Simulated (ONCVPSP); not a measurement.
Pseudopotential generation for Ce (Z = 58): ONCV, PW91, fully relativistic.

```json
{"Element": "Ce (Z = 58)", "Generator": "ONCVPSP 4.0.1", "Type": "optimised norm-conserving Vanderbilt (ONCV)", "Functional": "PW91", "Relativity": "fully relativistic", "Frozen core": "[Kr] 4d10 5s2", "Valence charge": "10", "Reference configuration": "4f1 5p6 5d1 6s1.5 6p0.5", "Partial waves": "6s: rc 3.50 bohr, ncon 5, nbas 8, qcut 2.3 1/bohr, 2 projectors, debl 1.1 Ha; 5p+6p: rc 2.70 bohr, ncon 3, nbas 7, qcut 4.1 1/bohr, 2 projectors; 5d: rc 3.10 bohr, ncon 4, nbas 8, qcut 5.5 1/bohr, 2 projectors, debl 3.1 Ha; 4f: rc 1.20 bohr, ncon 4, nbas 8, qcut 14.4 1/bohr, 2 projectors, debl 2.6 Ha", "Local potential": "polynomial inside 0.80 bohr (lpopt 2, dvloc0 4 Ha)", "Core correction": "Teter function fitted to the true core (icmod 2), fcfact 0.6"}
```

Open shells are filled in proportion to 2j + 1.

All-electron outer shells of the reference configuration (PW91, scalar-relativistic, ld1.x):

```csv
shell,level (eV),outermost node (bohr),outermost maximum (bohr)
4d,-111.11,0.31,0.66
5s,-41.22,0.75,1.37
5p,-23.83,0.81,1.55
4f,-6.02,–,0.71
6s,-4.11,1.81,3.72
5d,-3.56,0.92,2.15
6p,-1.64,2.15,4.84
```

Problem. Does the generator finish with these settings?

Solution. Yes, a potential is produced and its reference levels are reproduced.

Problem. Estimate the cutoffs (Ha) at which the residual kinetic energy of the hardest occupied pseudo-wave falls to 1 and 0.1 mHa per electron.

Solution. 85 Ha and 94 Ha.

Problem. Does the potential have ghost states?

Solution. Ghosts flagged at negative energy: s at -55.7 eV, s at -38.4 eV; GHOST(+) flagged for p3/2 at 15.9 eV, p1/2 at 30.6 eV, d3/2 at 155.5 eV. A true bound ghost makes a file unfit for plane-wave use.

Problem. Which valence shell sets the plane-wave cutoff?

Solution. 4f: 85 Ha for 1 mHa per electron, against 7 Ha for 5d.

Its largest configuration-test error is -0.7 meV (4f1 5p6 5d1 6s2 6p0). 2 of 4 tests not solved or not reliable.

Timing: the ONCVPSP run behind this took 12 s on one thread (processor not recorded).
